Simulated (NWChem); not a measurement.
```csv
,SMILES,formula,geometry optimised at
A,N[Te]C,CH5NTe,PBE0/def2-SVP
B,C#C/C=C/C#N,C5H3N,PBE-D3(BJ)/def2-SVP
C,O=C1CC[C@@H]1F,C4H5FO,B3LYP/6-31G* (spherical d)
D,[SiH3]B(OC)Cl,CH6BClOSi,PBE-D3(BJ)/def2-SVP
```

Q: Rank by dipole moment, lowest first, as NWChem gives it at LC-BLYP (range parameter 0.33 per bohr)/def2-SVP; def2 core potentials past Kr. Flexible species stand in one conformer each, which need not be the lowest.

A: A (2.06 D), D (2.52 D), C (3.37 D), B (3.91 D)
